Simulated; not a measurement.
Isolated molecules relaxed with PBE0-D4/def2-TZVP; ΔE leaves out vibrations. CCSD(T)/CBS is the MP2 limit (def2-TZVPP, def2-QZVPP) plus CCSD(T) − MP2 in def2-TZVPP, frozen cores. This one scheme is used for every species. DFT in def2-TZVPP. Elements past krypton have def2 core potentials. For Zr outer-core shells are correlated without core-valence functions, which leaves a few kJ/mol of doubt a bond. One conformer a species, not always the lowest. Close contacts that the SMILES don't draw, and that count in the energies: H···Zr 2.73 Å in `CC[N](C)[Zr]([OH])([Cl])[Cl]`.

Reaction (formal hydrolysis of a Zr–N bond): `CC[N](C)[Zr]([OH])([Cl])[Cl]` + H₂O → `[OH][Zr]([OH])([Cl])[Cl]` + `CCNC`

Is it downhill or uphill in electronic energy at CCSD(T)/CBS, and by how much? (Best estimate.)

The program gave: Downhill: ΔE = -43.2 kJ/mol.

What do these levels give: BLYP-D4, B97M-V, CAM-B3LYP-D4, CCSD(T)/def2-TZVPP, HF/def2-QZVPP, HF/CBS(def2)? (An estimate is asked.)

The program gave: BLYP-D4 -47.2, B97M-V -56.7, CAM-B3LYP-D4 -60.5, CCSD(T)/def2-TZVPP -41.1, HF/def2-QZVPP -85.2, HF/CBS(def2) -85.3 kJ/mol.

Largest T1 diagnostic among the species: 0.016.

From BLYP to BHLYP (50 % exact exchange), in def2-TZVPP and without D4, ΔE moves by −3.2 kJ/mol. Leaving LDA and LC-ωPBE aside and taking each functional with its dispersion term where it has one, the values, not all of them listed here, spread over 19.0 kJ/mol, from CAM-B3LYP-D4 to revPBE-D4. LDA lies +8.2 kJ/mol from PBE without D4. In def2-TZVPP, CCSD(T) changes the Hartree–Fock value by +43.5 kJ/mol (the triples alone add +7.4 kJ/mol) and MP2 changes it by +50.5 kJ/mol.

Wall-clock times of runs on species here (3 to 13 atoms): CCSD(T)/def2-QZVPP single point, 1.4 s on 2 threads; PBE0-D4/def2-TZVP vibrational analysis (3 runs), 0.8 s to 2 min each on 2 to 4 threads. The processor was Arm Neoverse V2 (where recorded). Some hosts were shared, and the program was a development build.
